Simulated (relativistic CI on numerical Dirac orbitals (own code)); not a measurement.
**Line list: Electric-dipole lines, Ds49+**

Calculated at this level of theory: Dirac-Coulomb-Breit CI, separate exchange-only KLI orbitals for each configuration, QED by a radiative potential, unscaled Slater integrals (own radial code, finite nucleus).

Configurations in the expansion (outside the closed core [Kr]): 4d¹⁰4f¹⁴5s, 4d¹⁰4f¹⁴5p, 4d¹⁰4f¹⁴5d, 4d¹⁰4f¹³5s², 4d¹⁰4f¹⁴5f, 4d¹⁰4f¹²5s5p², 4d¹⁰4f¹⁴5g, 4d¹⁰4f¹³5s5p, 4d¹⁰4f¹³5p², 4d¹⁰4f¹²5s²5p, 4d¹⁰4f¹²5s5d², 4d⁹4f¹⁴5s², 4d¹⁰4f¹³5p5d, 4d¹⁰4f¹⁴6s, 4d¹⁰4f¹³5s5d, 4d¹⁰4f¹²5s²5d. Levels of other configurations are missing.

```
λ vac (Å)                     Lower                      Upper   A (s⁻¹)  E lower (eV)  E upper (eV)
   20.804    4d¹⁰4f¹³5s² ²F°5/2 [5]     4d⁹4f¹⁴5s² ²D3/2 [133]  9.38e+12        409.19       1005.15
   24.119    4d¹⁰4f¹³5s² ²F°7/2 [4]      4d⁹4f¹⁴5s² ²D5/2 [59]  6.41e+12        375.25        889.30
   29.335    4d¹⁰4f¹³5s5p ⁴D7/2 [6]   4d¹⁰4f¹³5s5d ⁴F°7/2 [64]  3.28e+12        472.49        895.15
   29.453    4d¹⁰4f¹³5s5p ⁴D7/2 [6]   4d¹⁰4f¹³5s5d ²H°9/2 [61]  2.60e+12        472.49        893.45
   29.545    4d¹⁰4f¹³5s5p ²G9/2 [7]   4d¹⁰4f¹³5s5d ²G°9/2 [72]  2.29e+12        480.22        899.86
   29.550   4d¹⁰4f¹³5s5p ⁴G5/2 [10]   4d¹⁰4f¹³5s5d ⁴H°7/2 [81]  3.71e+12        506.69        926.26
   29.553    4d¹⁰4f¹³5s5p ²G7/2 [8]   4d¹⁰4f¹³5s5d ²G°9/2 [72]  2.57e+12        480.34        899.86
   29.634   4d¹⁰4f¹³5p² ²F°7/2 [16]   4d¹⁰4f¹³5p5d ²F7/2 [142]  6.80e+12        595.45       1013.84
   29.635    4d¹⁰4f¹³5s5p ⁴D7/2 [6]   4d¹⁰4f¹³5s5d ⁴P°5/2 [60]  3.40e+12        472.49        890.86
   29.762   4d¹⁰4f¹³5s5p ²G7/2 [11]   4d¹⁰4f¹³5s5d ²H°9/2 [86]  5.43e+12        514.41        931.00
   29.801    4d¹⁰4f¹³5s5p ²G9/2 [7]  4d¹⁰4f¹³5s5d ²H°11/2 [67]  5.56e+12        480.22        896.26
   29.809   4d¹⁰4f¹³5p² ²F°7/2 [16]   4d¹⁰4f¹³5p5d ²G9/2 [139]  6.53e+12        595.45       1011.38
   29.825   4d¹⁰4f¹³5p² ²F°5/2 [17]   4d¹⁰4f¹³5p5d ²G7/2 [156]  6.47e+12        630.10       1045.80
   29.861   4d¹⁰4f¹³5p² ²F°7/2 [16]   4d¹⁰4f¹³5p5d ²D5/2 [138]  6.48e+12        595.45       1010.65
   30.104     4d¹⁰4f¹⁴5p ²P°1/2 [2]      4d¹⁰4f¹⁴5d ²D3/2 [14]  4.42e+12        109.46        521.30
   33.585  4d¹⁰4f¹³5s5p ⁴G11/2 [18]  4d¹⁰4f¹³5p² ⁴G°11/2 [183]  2.46e+12        721.52       1090.69
   34.000    4d¹⁰4f¹³5s5p ⁴D7/2 [6]    4d¹⁰4f¹³5p² ⁴F°9/2 [36]  2.22e+12        472.49        837.15
   34.015    4d¹⁰4f¹³5s² ²F°7/2 [4]    4d¹⁰4f¹³5s5p ²F7/2 [25]  4.29e+12        375.25        739.75
   34.034    4d¹⁰4f¹³5s² ²F°5/2 [5]    4d¹⁰4f¹³5s5p ²F5/2 [34]  4.29e+12        409.19        773.48
   34.233    4d¹⁰4f¹³5s² ²F°5/2 [5]    4d¹⁰4f¹³5s5p ²G7/2 [33]  4.19e+12        409.19        771.37
   34.268    4d¹⁰4f¹³5s² ²F°7/2 [4]    4d¹⁰4f¹³5s5p ²G9/2 [24]  4.22e+12        375.25        737.06
   34.375    4d¹⁰4f¹³5s² ²F°7/2 [4]    4d¹⁰4f¹³5s5p ²D5/2 [23]  3.67e+12        375.25        735.94
   34.401    4d¹⁰4f¹³5s² ²F°5/2 [5]    4d¹⁰4f¹³5s5p ²D3/2 [32]  3.81e+12        409.19        769.60
   34.548    4d¹⁰4f¹³5s5p ²G9/2 [7]   4d¹⁰4f¹³5p² ²H°11/2 [38]  2.07e+12        480.22        839.10
   34.552   4d¹⁰4f¹³5s5p ²G7/2 [11]    4d¹⁰4f¹³5p² ²H°9/2 [52]  2.07e+12        514.41        873.25
   34.764      4d¹⁰4f¹⁴5s ²S1/2 [1]      4d¹⁰4f¹⁴5p ²P°3/2 [3]  3.03e+12          0.00        356.65
   35.061   4d¹⁰4f¹³5s5p ²G9/2 [24]  4d¹⁰4f¹³5p² ⁴G°11/2 [183]  3.50e+12        737.06       1090.69
   58.227  4d¹⁰4f¹³5s5p ⁴G11/2 [18]  4d¹⁰4f¹³5s5d ⁴H°13/2 [90]  9.67e+11        721.52        934.45
   58.671     4d¹⁰4f¹⁴5d ²D5/2 [15]     4d¹⁰4f¹⁴5f ²F°7/2 [35]  1.08e+12        563.71        775.03
   59.879     4d¹⁰4f¹⁴5p ²P°3/2 [3]      4d¹⁰4f¹⁴5d ²D5/2 [15]  9.22e+11        356.65        563.71
```

Terms are leading LS components. Brackets give the number of a level in order of energy, since labels repeat. The list gives strong lines, with weight on those to low levels, without lines whose two gauges differ by over a factor of 2.5, among the lowest 200 of 1620 levels, so that lines to higher ones, which can be the strongest, are missing. Levels whose partners in the same complex of configurations lie outside the list can be far off, and so can their lines. Rates are taken at the computed energies, electric ones in the length gauge.

At this charge energies of transitions that change n are usually good to better than 1 %, and those within a shell (Δn = 0) to a few per cent.

LS names give the leading component of a level, which can be under half, so a name can repeat, a term be missing and a line seem to break the LS rules.

The calculation behind this took 1.3 s of wall time on one thread (processor not recorded).
